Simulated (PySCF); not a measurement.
Magnetic shielding above rings: a mixed set.

NICS = −σ at a ghost point: NICS(0) at the centroid of the ring atoms, NICS(1) 1 Å to either side along the normal of their mean plane, zz for the tensor component along that normal. Level: GIAO PBE0/pcSseg-1 (PySCF, non-relativistic, gas phase) on the GFN2-xTB geometries, one conformer each. Atom numbers follow the mapped SMILES.

Question: Order these rings by mean NICS(1)zz, lowest (most negative) first (ppm).
A. ring C2–C3–C4–C5–C6–N7 in `[CH3:1][c:2]1[cH:3][cH:4][cH:5][cH:6][n+:7]1[O-:8]`
B. ring Si4–C5–C6–Si7–N8 in `[SiH3:1]/[CH:2]=[CH:3]/[Si@H:4]1[CH2:5][CH2:6][SiH2:7][NH:8]1`
C. ring C3–C6–C7–C8 in `[CH3:1][O:2][C@@:3]1([C:4]#[N:5])[CH:6]=[CH:7][CH2:8]1`
D. ring C6–C7–C8–C9–C10 in `[CH2:1]=[C:2]([O:3][SiH2:4][OH:5])[CH:6]1[CH2:7][CH2:8][CH2:9][CH2:10]1`
E. ring Si2–Si4–Si5–Si6 in `[CH3:1][Si@@:2]1([NH2:3])[SiH2:4][SiH2:5][Si@@H:6]1[NH2:7]`
F. ring C6–C7–Si8–C9 in `[CH2:1]=[C:2]([CH3:3])[C:4]#[C:5][C:6]1=[CH:7][SiH2:8][C@@H:9]1[CH3:10]`
G. ring C5–N6–N7–C8–O9 in `[F:1][C:2]([F:3])([F:4])[c:5]1[n:6][n:7][cH:8][o:9]1`

Answer: G (-29.4), A (-22.3), D (-4.2), B (-1.6), C (1.3), F (3.0), E (5.0).

```csv
SMILES,ring,NICS(0),NICS(1),NICS(1)zz,HOMA,rms pucker (Å),ring atoms with four or more neighbours
FC(F)(F)c1nnco1,5-membered ring with 2 N and O; formal bonds all aromatic,-11.1,-11.3,-29.4,0.53,0.00,0
Cc1cccc[n+]1[O-],6-membered ring with N; formal bonds all aromatic,-6.8,-9.0,-22.3,0.97,0.00,0
C=C(O[SiH2]O)C1CCCC1,5-membered carbocycle; formal bonds all single,-5.2,-3.8,-4.2,–,0.18,5
[SiH3]/C=C/[Si@H]1CC[SiH2]N1,5-membered ring with N and 2 Si; formal bonds all single,-5.4,-3.1,-1.6,–,0.17,4
CO[C@@]1(C#N)C=CC1,"4-membered carbocycle; formal bonds 1 double, 3 single",0.9,-2.5,1.3,–,0.01,2
C=C(C)C#CC1=C[SiH2][C@@H]1C,"4-membered ring with Si; formal bonds 1 double, 3 single",0.3,-2.4,3.0,–,0.00,2
C[Si@@]1(N)[SiH2][SiH2][Si@@H]1N,4-membered ring with 4 Si; formal bonds all single,2.2,-0.6,5.0,–,0.05,4
```

NICS(0) gives another order. The isotropic NICS(1) gives the same order. HOMA uses Krygowski's 1993 parameters; it is left out where a ring has a four-coordinate atom, a triple bond, no multiple bond or a kind of bond without parameters. NICS(1) and NICS(1)zz are means over the two faces.

Run times: 7 timed runs behind this (PBE0/pcSseg-1 NMR shielding; inputs of 10 to 24 atoms) took 32 s to 3 min of wall time each (median 49 s), on one thread of various Arm Neoverse and Intel Xeon processors (where recorded). Some machines were shared with other jobs.
